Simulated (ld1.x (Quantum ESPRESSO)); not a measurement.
Ge RRKJ: all-electron and pseudo phase curves

```json
{
  "Element": "germanium",
  "Generator": "ld1.x (Quantum ESPRESSO) 7.5",
  "Type": "norm-conserving RRKJ (Kleinman–Bylander form)",
  "Functional": "PBEsol",
  "Relativity": "scalar-relativistic",
  "Frozen core": "[Ar]",
  "Valence charge": "14",
  "Reference configuration": "3d10 4s2 4p1 (charge +1)",
  "Partial waves": "4s (bound): rc 1.55 bohr; 4p (bound): rc 2.00 bohr; 3d (bound): rc 1.25 bohr",
  "Local potential": "all-electron potential smoothed inside 1.15 bohr (lloc = -1)",
  "Core correction": "none",
  "rho0": "0.02"
}
```

The phase is arctan(r·u′/u) with u = r·R(r), unwrapped; energies in Ry, scanned from -5 to 5 Ry. A pole is an energy at which the radial function vanishes at the test radius. The pseudo phase is shifted by a multiple of π to meet the all-electron one at the reference energy, and phase errors are pseudo minus all-electron; the curves can meet again beyond the range given. Levels narrower than the energy grid can be missing from the lists of poles.

**Question.** For each channel, where are the poles, and over which energies does the pseudopotential scatter like the atom?

**Answer.**

| channel | radius (bohr) | reference energy (Ry) | poles, all-electron | poles, pseudo | unbroken range about the reference energy with phases within 0.05 rad | phase error 1 Ry above the reference energy (rad) |
| --- | --- | --- | --- | --- | --- | --- |
| s | 2.21 | -1.46 | 0.43 | -4.25, 0.45 | -4.2 to 5.0 | +0.001 |
| p | 2.21 | -0.83 | 1.81 | 1.58 | below 2.3 | -0.007 |
| d | 2.21 | -2.82 | -2.76, 4.21 | -2.76, 4.69 | below 0.3 | +0.002 |

Note: ghost state, extra bound levels that the all-electron valence spectrum of the same l lacks: s at -58.0 eV. A true bound ghost makes a file unfit for plane-wave use.

Phases in the s channel:

```tsv
E (Ry)	all-electron	pseudo
-5.00	1.300	4.437
-4.74	1.286	4.419
-4.48	1.270	4.391
-4.22	1.251	1.347
-3.96	1.227	1.243
-3.70	1.198	1.208
-3.44	1.161	1.168
-3.18	1.112	1.118
-2.92	1.045	1.050
-2.66	0.946	0.950
-2.40	0.789	0.793
-2.14	0.521	0.525
-1.88	0.070	0.072
-1.62	-0.488	-0.488
-1.36	-0.905	-0.904
-1.10	-1.148	-1.147
-0.84	-1.293	-1.292
-0.58	-1.387	-1.386
-0.32	-1.453	-1.452
-0.06	-1.503	-1.501
0.20	-1.542	-1.540
0.46	-1.574	-1.573
0.72	-1.602	-1.600
0.98	-1.627	-1.625
1.24	-1.651	-1.648
1.50	-1.673	-1.670
1.76	-1.695	-1.692
2.02	-1.717	-1.714
2.28	-1.740	-1.738
2.54	-1.766	-1.762
2.80	-1.794	-1.790
3.06	-1.826	-1.823
3.32	-1.864	-1.860
3.58	-1.910	-1.907
3.84	-1.968	-1.967
4.10	-2.046	-2.046
4.36	-2.154	-2.159
4.62	-2.311	-2.326
4.88	-2.550	-2.585
```

The calculation behind this took 6.9 s of wall time on one thread (processor not recorded).
